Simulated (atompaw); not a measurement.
Building the PAW (atompaw) potential for Ga (Z = 31) (PBE, scalar-relativistic).

atompaw 4.2.0.5 was run on this input:

```
Ga 31
GGA-PBE scalarrelativistic loggrid 1500 logderivrange -4 5 226
4 4 3 0 0 0
4 0 1
4 1 2
0 0 0
c
c
c
v
c
c
v
v
2
2.90 2.85 2.85 2.05
y
2.8
n
y
3.6
n
y
-0.55
n
custom polynom vanderbiltortho gaussian
3 0 troulliermartins
2.90
2.90
2.90
2.90
1.30
1.30
PWSCFOUT
UPFDX 0.0125d0 UPFXMIN -7.d0 UPFZMESH 31.d0
END
```

Command:

```bash
atompaw < Ga.input > Ga.log
```

Output (summary file):

```
Completed calculations for Ga (AE)

 Exchange-correlation type: GGA, Perdew-Burke-Ernzerhof

 Radial integration grid is logarithmic
 r0 =   2.7104631E-04 h =   8.4024356E-03   n =      1500 rmax =   8.0000000E+01

 Scalar relativistic calculation

 AEatom converged in  45 iterations
   nz     =  31.00
   delta  =       4.213026455373E-15

 All Electron Orbital energies:
  n  l      occupancy      energy
  1  0      2.0000000E+00 -7.5203179E+02
  2  0      2.0000000E+00 -9.2915647E+01
  3  0      2.0000000E+00 -1.1029334E+01
  4  0      1.0000000E+00 -7.3821476E-01
  2  1      6.0000000E+00 -8.0899715E+01
  3  1      6.0000000E+00 -7.4082185E+00
  4  1      2.0000000E+00 -2.4611880E-01
  3  2      1.0000000E+01 -1.5460591E+00

 Total energy
   Total                    :    -3887.39513652149162

 ---
 Completed calculations for Ga (SC)

 Exchange-correlation type: GGA, Perdew-Burke-Ernzerhof

 Radial integration grid is logarithmic
 r0 =   2.7104631E-04 h =   8.4024356E-03   n =      1500 rmax =   8.0000000E+01

 Scalar relativistic calculation

 SCatom converged in   4 iterations
   nz     =  31.00
   delta  =       2.097160728722E-17

 Valence Electron Orbital energies:
  n  l      occupancy      energy
   4  0      1.0000000E+00 -7.3821476E-01
   4  1      2.0000000E+00 -2.4611880E-01
   3  2      1.0000000E+01 -1.5460591E+00

 Total energy
   Total                    :    -3887.39513652435517
   Valence                  :     -277.22955430384081

 PAW parameters:
       lmax =            2
         rc =    2.9193984230886789
        irc =         1106
   rc_shape =    2.8707437170264432
    rc_vloc =    2.8707437170264432
    rc_core =    2.0512225700326021
   Vloc: Norm-conserving Troullier-Martins with l= 3;e=   0.0000E+00
   Projector type: polynomial pseudization + Vanderbilt ortho.
   Gaussian compensation charge shape with gausstol =   1.0000E-04

 Number of basis functions     6
 No.   n  nodes  l      Energy         Cp coeff         Occ
  1    4    3    0   -0.7382148E+00  0.9439023E+01  0.1000000E+01
  2  999    4    0    0.2800000E+01  0.1162930E+01  0.0000000E+00
  3    4    2    1   -0.2461188E+00  0.1124615E+02  0.2000000E+01
  4  999    3    1    0.3600000E+01  0.1389637E+01  0.0000000E+00
  5    3    0    2   -0.1546059E+01  0.2329842E+02  0.1000000E+02
  6  999    1    2   -0.5500000E+00  0.2677290E+03  0.0000000E+00

 Eigenvalues of overlap operator (in the basis of projectors):
    1        7.71022103E-02
    2        1.26079618E+00
    3        6.41510694E+00
    4        7.06065764E+00
    5        7.11961128E+00
    6        6.32562999E+02

 Orbital leakage outside PAW augmentation regions
   orb  is_core?  %out_of_sphere
   1 0    T          -0.00
   2 0    T           0.00
   3 0    T           0.00
   4 0    F          21.25
   2 1    T           0.00
   3 1    T           0.00
   4 1    F          51.33
   3 2    F           0.22

 Summary of PAW energies
   Total valence energy     :   -277.22871551759164
   Smooth energy            :     47.49767937803279
   One center               :   -324.72639489562442
   Smooth kinetic           :     48.54375867331586
   Vloc energy              :      2.65895033721684
   Smooth exch-corr         :     -7.53512511790296
   One-center xc            :   -143.27923355812007
```

The run took about 11 s on one core of a shared server CPU.
